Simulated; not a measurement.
CH₄BInO (`[InH2][CH]1BO1`). Charge 0, multiplicity 1. In takes the def2 core potential.

```tsv
atom	x (Å)	y (Å)	z (Å)
In1	-0.931	-1.215	0.549
C2	0.376	0.053	-0.584
B3	0.678	1.502	-0.266
O4	1.589	0.640	0.159
H5	-0.840	-1.158	2.267
H6	-2.053	-2.207	-0.305
H7	0.673	-0.289	-1.576
H8	0.508	2.674	-0.245
```

Q: What are the harmonic wavenumbers in cm⁻¹ at PBE0-D4/def2-TZVP (finite differences of forces, unscaled)? (Estimate.)

A: Computed: 126, 177, 188, 348, 504, 521, 587, 675, 769, 878, 978, 1080, 1210, 1443, 1815, 1826, 2738, 3102.

Q: Is this a minimum?

A: Yes, all 18 modes are real.

Q: Give the ideal-gas thermochemistry at 298.15 K and 1 bar (rigid rotor, harmonic oscillator; point group C1, symmetry number 1).

A: Zero-point energy 113.4 kJ/mol; H(298) − E = 131.7 kJ/mol; entropy 328.7 J/(mol·K), of which translation 172.0, rotation 108.8, vibration 48.0; G(298) − E = 33.7 kJ/mol.

Q: And at 400, 500, 600, 800 and 1000 K?

A: 
| T (K) | H − E (kJ/mol) | S (J/mol/K) | G − E (kJ/mol) |
| --- | --- | --- | --- |
| 400 | 141.9 | 357.9 | -1.3 |
| 500 | 153.2 | 383.1 | -38.4 |
| 600 | 165.7 | 405.8 | -77.8 |
| 800 | 193.0 | 445.0 | -163.0 |
| 1000 | 222.7 | 478.1 | -255.4 |

Q: Rotational constants (cm⁻¹)?

A: 0.6112, 0.06375, 0.06272.

Wall times of runs on this molecule (8 atoms): PBE0-D4/def2-TZVP relaxation, 40 s; PBE0-D4/def2-TZVP vibrational analysis, 2 min. They ran on 2 threads of AMD EPYC 7R13. The hosts were shared, so the times are rough. The program was a development build.
